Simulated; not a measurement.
All-electron atom: the calcium ion Ca3+ in [Ne] 3s2 3p3 3d2 (not the ground configuration).

Method: non-relativistic Kohn-Sham, TPSS, spin-polarised, spherical densities, point nucleus; open shells are filled with parallel spins first; meta-GGA in the generalised Kohn-Sham scheme; computed with a radial shooting solver on a logarithmic mesh with Libxc functionals.

Energy parts (hartree):
part                       energy
total                  -673.21871
kinetic                 672.63853
electron-nucleus      -1570.97727
Hartree                 260.28170
exchange-correlation    -35.16167

Orbitals (lengths in bohr, moments of r in powers of bohr; r(90%) holds 90 % of the orbital's charge):
orbital  occ.  eigenvalue (hartree)      <r^4>  r(90%)
1s up       1             -146.3863  0.0001650   0.138
1s down     1             -146.3500  0.0001649   0.138
2s up       1             -16.63804    0.04441   0.569
2s down     1             -16.58865    0.04375   0.567
2p up       3             -13.81140    0.03672   0.540
2p down     3             -13.74995    0.03607   0.538
3s up       1              -3.09602      3.186    1.66
3s down     1              -2.79638      3.468    1.69
3p up       3              -2.36947      4.392    1.80
3p down     0              -2.08592      5.083    1.86
3d up       2              -1.27595      10.22    2.22
3d down     0              -1.04328      15.24    2.46
4s up       0              -0.91522      113.8    4.04
4p up       0              -0.73810      181.3    4.54

The highest occupied level is 3d up at -34.720 eV. The configuration is held as typed, so some empty levels lie below it. The density falls to 0.001 e/bohr^3 at r = 3.00 bohr. The spin density at the nucleus is 0.0285 e/bohr^3 (1s -0.4234, 2s -0.1257, 3s 0.5776), a Fermi contact field of 1.5 T. The electron density at the nucleus is 5329 e/bohr^3.

Cost: the run behind this needed 0.1 s (wall time) on one thread (processor not recorded).
